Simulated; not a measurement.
Species: O3+. Configuration: [He] 2s1 2p1 3p1 (not the ground configuration). Calculated with a radial shooting solver on a logarithmic mesh with Libxc functionals: non-relativistic Kohn-Sham, BLYP, spin-polarised, spherical densities, point nucleus; open shells are filled with parallel spins first.

Local quantities along the radius. ELF = 1/(1 + alpha^2) is the electron localisation function; alpha = (tau - tau_W)/tau_unif compares the Pauli kinetic energy density with that of the uniform gas (summed over spins); r v_xc is r times the local exchange-correlation potential of spin up (hartree bohr).

r (bohr)	ELF	alpha	r v_xc
0.007914	1.000	0.001975	-0.09139
0.009901	1.000	0.002062	-0.1037
0.01249	1.000	0.002181	-0.1194
0.01562	1.000	0.002336	-0.1378
0.0197	1.000	0.002556	-0.1608
0.02465	1.000	0.002851	-0.1873
0.03108	1.000	0.003290	-0.2196
0.03889	1.000	0.003920	-0.2556
0.04904	1.000	0.004932	-0.2976
0.06135	1.000	0.006532	-0.3418
0.07737	1.000	0.009444	-0.3895
0.0968	1.000	0.01482	-0.4343
0.1221	0.999	0.02667	-0.4747
0.1527	0.997	0.05423	-0.5026
0.1926	0.982	0.1339	-0.5144
0.241	0.877	0.3747	-0.5084
0.3039	0.441	1.126	-0.4909
0.3802	0.169	2.218	-0.4630
0.4794	0.247	1.745	-0.5224
0.5998	0.590	0.8338	-0.6470
0.7564	0.801	0.4989	-0.6962
0.9464	0.791	0.5135	-0.6830
1.193	0.441	1.127	-0.6147
1.493	0.080	3.389	-0.5397
1.883	0.082	3.345	-0.5217
2.356	0.304	1.513	-0.6212
2.971	0.417	1.184	-0.5747
3.717	0.266	1.663	-0.4618
4.687	0.065	3.798	-0.3414
5.864	0.005	13.74	-0.2446
7.396	0.000	95.28	-0.1636

On this mesh the ELF has minima near r = 0.43, 1.7 bohr, which separate the shells, and maxima near 0.85 (0.82), 3.0 (0.42).

Time and hardware: the run behind this took 0.09 s (wall time) on one thread of Arm Neoverse N1. The host was shared with other jobs, which can slow a run.
